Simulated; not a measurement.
Born–Oppenheimer molecular dynamics of AlBCl2FH3O (9 atoms, charge 0, multiplicity 1). It starts at the highest image of a converged band. Of that band: Neighbouring images differ by up to 1.5 eV, so the band resolves the path poorly. A vibrational analysis at the climbing image gives one clearly imaginary mode, 811i cm⁻¹: a first-order saddle point.

All numbers below come from RKS revPBE/def2-SVP.

* ensemble: NVE (velocity Verlet)
* time step: 0.5 fs
* steps asked: 200
* starting velocities drawn for: 300 K
* seed: 5380

Frames 1 fs apart, positions in Å, forces in eV/Å.

Velocities at 15.0 fs (Å/ps):

```
B -0.96 -2.73 -0.53
F -4.30 1.82 0.86
Cl 2.39 -1.10 -0.34
Cl -1.61 1.20 1.07
O 0.01 1.44 -2.17
Al 1.87 -0.35 0.27
H 6.71 -12.87 -4.90
H 0.75 -10.57 -5.41
H 6.44 1.73 1.31
```

```xyz
9
Properties=species:S:1:pos:R:3:forces:R:3 time_fs=15.0 energy_less_start_eV=0.189 T=91
B 0.158 -0.422 -0.076 0.10 -0.23 -0.24
F -0.718 0.234 1.328 0.25 -0.21 -0.11
Cl 1.528 0.594 -0.516 0.06 0.50 -0.16
Cl -1.204 -0.703 -1.391 0.00 0.01 -0.05
O 0.379 -1.602 0.633 -0.99 -1.06 0.08
Al -0.715 -2.958 -0.284 0.38 1.70 0.60
H 0.205 -3.632 -1.314 0.32 -0.59 -0.45
H -2.096 -3.300 0.401 -0.02 -0.19 0.14
H -0.303 -0.771 1.485 -0.09 0.07 0.17
9
Properties=species:S:1:pos:R:3:forces:R:3 time_fs=16.0 energy_less_start_eV=0.177 T=104
B 0.157 -0.425 -0.077 0.13 -0.07 -0.32
F -0.722 0.236 1.329 0.32 -0.30 -0.10
Cl 1.530 0.593 -0.516 0.00 0.46 -0.14
Cl -1.206 -0.702 -1.390 0.00 -0.01 -0.05
O 0.378 -1.601 0.631 -0.96 -1.14 0.16
Al -0.713 -2.958 -0.284 0.48 1.56 0.43
H 0.214 -3.647 -1.321 0.18 -0.46 -0.28
H -2.095 -3.312 0.396 0.00 -0.17 0.14
H -0.297 -0.769 1.487 -0.15 0.14 0.16
9
Properties=species:S:1:pos:R:3:forces:R:3 time_fs=17.0 energy_less_start_eV=0.165 T=117
B 0.156 -0.427 -0.078 0.17 0.06 -0.39
F -0.726 0.237 1.330 0.38 -0.38 -0.08
Cl 1.533 0.593 -0.517 -0.06 0.42 -0.13
Cl -1.207 -0.701 -1.389 0.00 -0.02 -0.05
O 0.378 -1.601 0.629 -0.93 -1.20 0.22
Al -0.710 -2.958 -0.283 0.60 1.37 0.24
H 0.223 -3.667 -1.330 0.02 -0.30 -0.08
H -2.094 -3.325 0.393 0.03 -0.14 0.13
H -0.292 -0.766 1.490 -0.21 0.21 0.14
9
Properties=species:S:1:pos:R:3:forces:R:3 time_fs=18.0 energy_less_start_eV=0.157 T=127
B 0.156 -0.430 -0.079 0.21 0.15 -0.44
F -0.730 0.239 1.330 0.43 -0.45 -0.05
Cl 1.535 0.592 -0.517 -0.12 0.38 -0.11
Cl -1.209 -0.700 -1.388 0.01 -0.03 -0.06
O 0.376 -1.601 0.627 -0.89 -1.24 0.25
Al -0.708 -2.957 -0.283 0.71 1.16 0.05
H 0.233 -3.690 -1.341 -0.15 -0.14 0.12
H -2.093 -3.339 0.391 0.07 -0.11 0.12
H -0.290 -0.760 1.495 -0.26 0.27 0.12
9
Properties=species:S:1:pos:R:3:forces:R:3 time_fs=19.0 energy_less_start_eV=0.152 T=133
B 0.155 -0.433 -0.081 0.26 0.18 -0.47
F -0.734 0.240 1.331 0.46 -0.49 -0.01
Cl 1.538 0.591 -0.518 -0.17 0.34 -0.09
Cl -1.210 -0.699 -1.387 0.01 -0.04 -0.07
O 0.374 -1.602 0.625 -0.86 -1.23 0.25
Al -0.706 -2.955 -0.282 0.79 0.96 -0.10
H 0.242 -3.714 -1.350 -0.30 0.02 0.29
H -2.092 -3.355 0.390 0.12 -0.07 0.10
H -0.290 -0.752 1.502 -0.31 0.33 0.10
9
Properties=species:S:1:pos:R:3:forces:R:3 time_fs=20.0 energy_less_start_eV=0.146 T=139
B 0.155 -0.435 -0.083 0.33 0.15 -0.49
F -0.737 0.241 1.332 0.46 -0.48 0.03
Cl 1.540 0.590 -0.518 -0.22 0.30 -0.07
Cl -1.212 -0.698 -1.386 0.01 -0.04 -0.08
O 0.372 -1.604 0.624 -0.82 -1.19 0.22
Al -0.703 -2.954 -0.281 0.84 0.77 -0.21
H 0.248 -3.738 -1.357 -0.40 0.15 0.42
H -2.089 -3.371 0.390 0.16 -0.03 0.08
H -0.292 -0.741 1.509 -0.35 0.37 0.10
9
Properties=species:S:1:pos:R:3:forces:R:3 time_fs=21.0 energy_less_start_eV=0.135 T=151
B 0.155 -0.438 -0.085 0.41 0.06 -0.50
F -0.741 0.241 1.333 0.43 -0.42 0.09
Cl 1.542 0.590 -0.519 -0.27 0.27 -0.05
Cl -1.214 -0.696 -1.385 0.00 -0.03 -0.09
O 0.369 -1.606 0.622 -0.77 -1.11 0.15
Al -0.700 -2.952 -0.281 0.85 0.60 -0.27
H 0.250 -3.761 -1.359 -0.47 0.26 0.49
H -2.085 -3.387 0.390 0.19 0.01 0.06
H -0.299 -0.726 1.517 -0.37 0.37 0.12
9
Properties=species:S:1:pos:R:3:forces:R:3 time_fs=22.0 energy_less_start_eV=0.118 T=170
B 0.155 -0.440 -0.088 0.49 -0.10 -0.49
F -0.744 0.242 1.333 0.36 -0.29 0.15
Cl 1.544 0.589 -0.519 -0.31 0.25 -0.03
Cl -1.215 -0.695 -1.384 0.00 -0.02 -0.11
O 0.365 -1.609 0.621 -0.73 -1.00 0.04
Al -0.696 -2.950 -0.280 0.83 0.47 -0.28
H 0.247 -3.781 -1.357 -0.49 0.32 0.52
H -2.079 -3.404 0.392 0.21 0.05 0.04
H -0.308 -0.708 1.526 -0.36 0.32 0.15
9
Properties=species:S:1:pos:R:3:forces:R:3 time_fs=23.0 energy_less_start_eV=0.092 T=198
B 0.156 -0.443 -0.092 0.58 -0.30 -0.46
F -0.746 0.242 1.334 0.24 -0.05 0.19
Cl 1.546 0.589 -0.520 -0.35 0.22 -0.01
Cl -1.217 -0.694 -1.383 -0.01 0.00 -0.12
O 0.361 -1.613 0.620 -0.68 -0.86 -0.09
Al -0.692 -2.947 -0.280 0.79 0.36 -0.24
H 0.240 -3.798 -1.350 -0.47 0.35 0.49
H -2.071 -3.420 0.393 0.21 0.08 0.03
H -0.322 -0.687 1.536 -0.32 0.19 0.21
9
Properties=species:S:1:pos:R:3:forces:R:3 time_fs=24.0 energy_less_start_eV=0.064 T=230
B 0.158 -0.446 -0.096 0.66 -0.53 -0.42
F -0.749 0.243 1.335 0.06 0.29 0.20
Cl 1.548 0.589 -0.520 -0.39 0.20 0.01
Cl -1.219 -0.693 -1.383 -0.01 0.02 -0.14
O 0.357 -1.617 0.618 -0.62 -0.69 -0.24
Al -0.688 -2.945 -0.280 0.71 0.29 -0.17
H 0.228 -3.812 -1.338 -0.40 0.35 0.42
H -2.060 -3.435 0.395 0.20 0.11 0.03
H -0.338 -0.664 1.549 -0.21 -0.04 0.30
9
Properties=species:S:1:pos:R:3:forces:R:3 time_fs=25.0 energy_less_start_eV=0.038 T=258
B 0.160 -0.449 -0.100 0.72 -0.74 -0.35
F -0.752 0.243 1.336 -0.15 0.71 0.18
Cl 1.550 0.588 -0.521 -0.41 0.18 0.03
Cl -1.220 -0.692 -1.382 -0.01 0.04 -0.16
O 0.352 -1.622 0.617 -0.55 -0.52 -0.37
Al -0.684 -2.942 -0.280 0.60 0.26 -0.06
H 0.213 -3.822 -1.323 -0.30 0.30 0.30
H -2.048 -3.449 0.397 0.17 0.14 0.04
H -0.356 -0.641 1.565 -0.07 -0.36 0.39
9
Properties=species:S:1:pos:R:3:forces:R:3 time_fs=26.0 energy_less_start_eV=0.017 T=281
B 0.162 -0.453 -0.104 0.75 -0.92 -0.26
F -0.754 0.244 1.337 -0.34 1.10 0.14
Cl 1.552 0.588 -0.521 -0.44 0.16 0.04
Cl -1.222 -0.691 -1.381 -0.01 0.06 -0.18
O 0.347 -1.627 0.615 -0.47 -0.35 -0.46
Al -0.679 -2.939 -0.280 0.45 0.25 0.07
H 0.194 -3.830 -1.304 -0.16 0.21 0.14
H -2.035 -3.462 0.400 0.13 0.16 0.05
H -0.375 -0.622 1.584 0.08 -0.66 0.47
```

Of the whole run (100 fs, mean temperature of the second half 509 K): The conserved energy stayed within 0.055 meV per atom of its start (net change 0.026 meV per atom), so the integration is sound. The kinetic energy rose, since the run started high on the potential surface and went downhill. It ends in pieces (AlBCl2H2O + FH), so much of that is their flight and rotation, not heat. A run of 0.1 ps of so small a system gives no equilibrium averages. The orbitals stay closed-shell, which can raise the energy where a bond breaks towards radicals; this wasn't checked here.

The run took 5 min on 4 threads of Arm Neoverse V1, on a shared host, peak memory 0.16 GiB.
